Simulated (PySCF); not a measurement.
Compound: C₄H₇F₃O₂.
Cartesian coordinates in Å at the PBE0-D3(BJ)/def2-SVP level; atoms count from 1:
```xyz
16
C4H7F3O2 angstrom
C      1.8047    1.2094   -0.7911
O      1.4809    0.2902    0.2360
C      0.3001   -0.3502    0.1267
C      0.1081   -1.2665    1.3051
F      0.2733   -1.1022   -1.0355
O     -0.7107    0.6170   -0.0037
C     -1.9682    0.2170   -0.3290
F     -2.5694    1.2455   -0.9259
F     -2.6716   -0.0740    0.7856
H      2.8115    1.5794   -0.5640
H      1.0969    2.0511   -0.8085
H      1.8107    0.7153   -1.7747
H      0.9593   -1.9564    1.3603
H      0.0619   -0.6670    2.2224
H     -0.8226   -1.8373    1.2012
H     -1.9790   -0.6634   -0.9922
```

Linear response at CAM-B3LYP/def2-SVPD (PySCF, frozen core in the response, non-relativistic). Isolated species at its PBE0-D3(BJ)/def2-SVP geometry (one conformer only).

Static isotropic polarisability: 61.15 au (9.06 Å³), principal values 53.9, 62.2, 67.4 au.

Question: What is the polarisability at 1064 nm and at the sodium D line?

Answer: 61.45 au at 1064 nm (+0.5 %), 62.14 au at 589.3 nm (+1.6 %). The rise at 589.3 nm is 3.31 times that at 1064 nm; a pure ω² law gives 3.26. The lowest singlet lies at 143 nm, shorter than both wavelengths.

Question: What is the isotropic C6 coefficient between two such molecules, C6 = (3/π)∫α(iω)² dω?

Answer: 1981 au (Eh·bohr⁶) by a ten-point quadrature over imaginary frequencies, which is 1180 eV·Å⁶ or 114 J·nm⁶/mol.

Question: Which effective excitation energy ω̄ makes London's formula C6 = (3/4)α²ω̄ exact here?

Answer: ω̄ = 4·C6/(3α²) = 0.706 Eh = 19.2 eV. A one-pole form α(ω) = α/(1 − ω²/ω̄²) fitted to the 1064 nm value gives 16.7 eV.

Question: What n − 1 at the D line would an ideal gas of it have at 273.15 K and 1 atm (2.6868 × 10¹⁹ cm⁻³), by n − 1 = 2π·N·α′?

Answer: 15.55 × 10⁻⁴, a formal value whether or not that pressure can be reached.

Question: What three-body coefficient follows from the one-pole estimate C9 = (3/4)·α·C6?

Answer: 90800 au. This is an estimate from the two numbers above, not a computed integral.

Question: How anisotropic is the static polarisability, by Δα² = ½[(α1 − α2)² + (α2 − α3)² + (α3 − α1)²]?

Answer: Δα = 11.8 au, or 0.19 of the isotropic value.

Question: The lowest 6 singlets have (eV, f): 8.68, 0.008; 9.30, 0.018; 9.65, 0.018; 9.76, 0.005; 9.91, 0.002; 10.12, 0.032. What share of the static polarisability do they carry in the sum over states α = Σ f/ω²?

Answer: 0.66 au, 1.1 % of α; the largest term, 0.23 au, is that of the state at 10.12 eV. Their oscillator strengths add up to 0.08. Higher states carry the rest.

Timing: the TDDFT CAM-B3LYP/def2-SVPD run behind this (16 atoms in its input) took 80 s of wall time on one thread of Intel Xeon Platinum 8488C, with a peak memory of 1.2 GiB. The host was shared, so the time is rough.
